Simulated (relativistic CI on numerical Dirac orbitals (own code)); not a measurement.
Calculated levels, At XIX

Method of calculation: Dirac-Coulomb-Breit CI, separate exchange-only KLI orbitals for each configuration, QED by a radiative potential, unscaled Slater integrals (own radial code, finite nucleus).

CI space (outside the closed core [Kr] 4d10): 4f14 5s2 5p5, 4f14 5s 5p6, 4f14 5s2 5p4 5d, 4f14 5s 5p5 5d, 4f13 5s2 5p6, 4f14 5s2 5p4 5f, 4f14 5s 5p5 5f, 4f14 5s2 5p4 5g, 4f14 5s2 5p4 6s, 4f14 5p6 5d, 4f14 5s 5p4 5d2, 4f13 5s2 5p5 5d, 4f14 5p5 5d2, 4f14 5p4 5d3, 4f13 5p6 5d2, 4f14 5p4 5d2 5f. Double excitations out of closed p, d and f shells are left out; levels of such configurations are missing from the list, as are those of other unlisted configurations, and high levels can miss mixing partners. These lack a partner that the ground configuration has and come out too high: 4f14 5s2 5p4 5g, 4f14 5s2 5p4 6s, 4f13 5s2 5p5 5d.

The lowest level is 4f14 5s2 5p5 2P°_3/2, with 100 % of that term; Hund's rules for 4f14 5s2 5p5 give 2P° with J = 3/2, in agreement.

| No. | Configuration | Term | J | E (cm⁻¹) | % | Landé g | Lifetime (s) | jj configuration (%) |
| --- | --- | --- | --- | --- | --- | --- | --- | --- |
| 1 | 4f14 5s2 5p5 | 2P° | 3/2 | 0 | 100 | 1.332 |  | 5p3/2^3 (100) |
| 2 | 4f14 5s2 5p5 | 2P° | 1/2 | 292396 | 99 | 0.663 | 2.11e-06 | 5p1/2 5p3/2^4 (99) |
| 3 | 4f14 5s2 5p4 5d | 4D | 3/2 | 608279 | 39 | 1.179 | 1.02e-09 | 5p3/2^2 5d3/2 (98) |
| 4 | 4f14 5s2 5p4 5d | 4P | 1/2 | 613478 | 42 | 1.723 | 2.55e-10 | 5p3/2^2 5d3/2 (89) |
| 5 | 4f14 5s2 5p4 5d | 4D | 5/2 | 615302 | 48 | 1.242 | 2.81e-08 | 5p3/2^2 5d3/2 (89) |
| 6 | 4f14 5s2 5p4 5d | 4F | 7/2 | 628327 | 35 | 1.163 | 1.00e-02 | 5p3/2^2 5d3/2 (92) |
| 7 | 4f14 5s2 5p4 5d | 2P | 1/2 | 650998 | 44 | 1.253 | 9.64e-10 | 5p3/2^2 5d5/2 (69) |
| 8 | 4f14 5s2 5p4 5d | 2F | 7/2 | 661789 | 50 | 1.226 | 5.07e-04 | 5p3/2^2 5d5/2 (92) |
| 9 | 4f14 5s2 5p4 5d | 2D | 3/2 | 664300 | 60 | 0.893 | 2.83e-09 | 5p3/2^2 5d3/2 (91) |
| 10 | 4f14 5s2 5p4 5d | 4F | 9/2 | 666400 | 70 | 1.267 | 1.50e-03 | 5p3/2^2 5d5/2 (99) |
| 11 | 4f14 5s2 5p4 5d | 2D | 5/2 | 721771 | 50 | 1.223 | 2.32e-09 | 5p3/2^2 5d5/2 (98) |
| 12 | 4f14 5s2 5p4 5d | 2D | 3/2 | 742236 | 37 | 1.133 | 4.99e-12 | 5p3/2^2 5d5/2 (84) |
| 13 | 4f14 5s 5p6 | 2S | 1/2 | 753490 | 49 | 1.986 | 4.51e-12 | 5s (49) |
| 14 | 4f14 5s2 5p4 5d | 2D | 5/2 | 754152 | 37 | 1.123 | 3.74e-12 | 5p3/2^2 5d5/2 (80) |
| 15 | 4f14 5s2 5p4 5d | 4D | 1/2 | 879479 | 78 | 0.218 | 4.49e-10 | 5p1/2 5p3/2^3 5d3/2 (96) |
| 16 | 4f14 5s2 5p4 5d | 4D | 3/2 | 898873 | 36 | 1.003 | 4.75e-09 | 5p1/2 5p3/2^3 5d3/2 (92) |
| 17 | 4f14 5s2 5p4 5d | 4F | 5/2 | 919305 | 43 | 1.003 | 4.76e-11 | 5p1/2 5p3/2^3 5d3/2 (97) |
| 18 | 4f14 5s2 5p4 5d | 2G | 7/2 | 924038 | 59 | 1.007 | 3.98e-06 | 5p1/2 5p3/2^3 5d3/2 (99) |
| 19 | 4f14 5s2 5p4 5d | 4D | 7/2 | 943143 | 41 | 1.295 | 2.36e-06 | 5p1/2 5p3/2^3 5d5/2 (98) |
| 20 | 4f14 5s2 5p4 5d | 2P | 3/2 | 958927 | 51 | 1.339 | 1.95e-10 | 5p1/2 5p3/2^3 5d5/2 (98) |
| 21 | 4f14 5s2 5p4 5d | 2F | 5/2 | 967300 | 49 | 1.139 | 4.63e-09 | 5p1/2 5p3/2^3 5d5/2 (98) |
| 22 | 4f14 5s2 5p4 5d | 2G | 9/2 | 969753 | 70 | 1.176 | 3.79e-06 | 5p1/2 5p3/2^3 5d5/2 (99) |
| 23 | 4f14 5s2 5p4 5d | 2D | 5/2 | 980773 | 56 | 1.271 | 2.31e-11 | 5p1/2 5p3/2^3 5d5/2 (95) |
| 24 | 4f14 5s2 5p4 5d | 2S | 1/2 | 995217 | 50 | 1.881 | 9.17e-13 | 5p1/2 5p3/2^3 5d3/2 (78) |
| 25 | 4f14 5s2 5p4 5d | 2F | 7/2 | 998984 | 78 | 1.145 | 3.20e-06 | 5p1/2 5p3/2^3 5d5/2 (98) |
| 26 | 4f14 5s2 5p4 5d | 2P | 3/2 | 1000728 | 62 | 1.185 | 1.14e-12 | 5p1/2 5p3/2^3 5d3/2 (81) |
| 27 | 4f13 5s2 5p6 | 2F° | 7/2 | 1001513 | 100 | 1.139 | 1.07e-07 | 4f7/2^7 (100) |
| 28 | 4f14 5s2 5p4 5d | 2D | 5/2 | 1003035 | 63 | 1.116 | 1.02e-12 | 5p1/2 5p3/2^3 5d3/2 (87) |
| 29 | 4f13 5s2 5p6 | 2F° | 5/2 | 1053210 | 100 | 0.853 | 6.22e-08 | 4f5/2^5 4f7/2^8 (100) |
| 30 | 4f14 5s2 5p4 5d | 2D | 3/2 | 1063955 | 71 | 0.819 | 2.33e-12 | 5p1/2 5p3/2^3 5d5/2 (74) |
| 31 | 4f14 5s2 5p4 5d | 2P | 1/2 | 1098820 | 79 | 0.935 | 1.25e-12 | 5p1/2 5p3/2^3 5d5/2 (85) |
| 32 | 4f14 5s2 5p4 5d | 2D | 5/2 | 1282569 | 44 | 1.188 | 1.19e-09 | 5p3/2^4 5d5/2 (98) |
| 33 | 4f14 5s2 5p4 5d | 2D | 3/2 | 1286033 | 62 | 0.837 | 1.19e-12 | 5p3/2^4 5d3/2 (90) |
| 34 | 4f14 5s 5p5 5d | 4P° | 1/2 | 1329086 | 91 | 2.444 | 6.77e-12 | 5s 5p3/2^3 5d3/2 (96) |
| 35 | 4f14 5s2 5p4 6s | 4P | 5/2 | 1337980 | 72 | 1.486 | 1.25e-11 | 5p3/2^2 6s (100) |
| 36 | 4f14 5s 5p5 5d | 4P° | 3/2 | 1340302 | 54 | 1.419 | 8.95e-12 | 5s 5p3/2^3 5d3/2 (87) |
| 37 | 4f14 5s 5p5 5d | 4F° | 5/2 | 1343202 | 32 | 1.174 | 2.10e-11 | 5s 5p3/2^3 5d3/2 (80) |
| 38 | 4f14 5s 5p5 5d | 4F° | 7/2 | 1344765 | 55 | 1.237 | 1.83e-11 | 5s 5p3/2^3 5d3/2 (72) |
| 39 | 4f14 5s2 5p4 6s | 2P | 3/2 | 1349152 | 57 | 1.222 | 1.82e-12 | 5p3/2^2 6s (100) |
| 40 | 4f14 5s 5p5 5d | 4F° | 9/2 | 1368806 | 83 | 1.323 | 1.85e-11 | 5s 5p3/2^3 5d5/2 (83) |
| 41 | 4f14 5s 5p5 5d | 2D° | 3/2 | 1377289 | 30 | 0.951 | 9.01e-12 | 5s 5p3/2^3 5d3/2 (50) |
| 42 | 4f14 5s2 5p4 6s | 2S | 1/2 | 1381981 | 61 | 2.024 | 3.74e-12 | 5p3/2^2 6s (100) |
| 43 | 4f14 5s 5p5 5d | 2F° | 5/2 | 1386700 | 27 | 1.185 | 6.70e-12 | 5s 5p3/2^3 5d3/2 (50) |
| 44 | 4f14 5s 5p5 5d | 2P° | 1/2 | 1391339 | 38 | 0.400 | 8.97e-12 | 5s 5p3/2^3 5d3/2 (69) |
| 45 | 4f14 5s 5p5 5d | 2D° | 5/2 | 1419304 | 46 | 1.239 | 5.28e-12 | 5s 5p3/2^3 5d5/2 (70) |

Energies count from the lowest computed level; ° marks odd parity; lifetimes are radiative, by E1, M1, E2, M2, E3 decay to levels of this space only. Filled j subshells are mostly left out of the jj labels.

The mean weight of the leading LS term, summed over parents, in these 45 levels is 58 %, and that of the leading jj configuration (from the same eigenvectors) 88 %, so jj coupling describes them better and the LS labels are nominal.

At this charge energies of transitions that change n are usually good to better than 1 %, and those within a shell (Δn = 0) to a few per cent.

LS names give the leading component of a level, which can be under half, so a name can repeat, a term be missing and a line seem to break the LS rules.

Time and hardware: the calculation behind this took 2.3 s (wall time) on one thread of Arm Neoverse V1. The host was shared with other jobs.
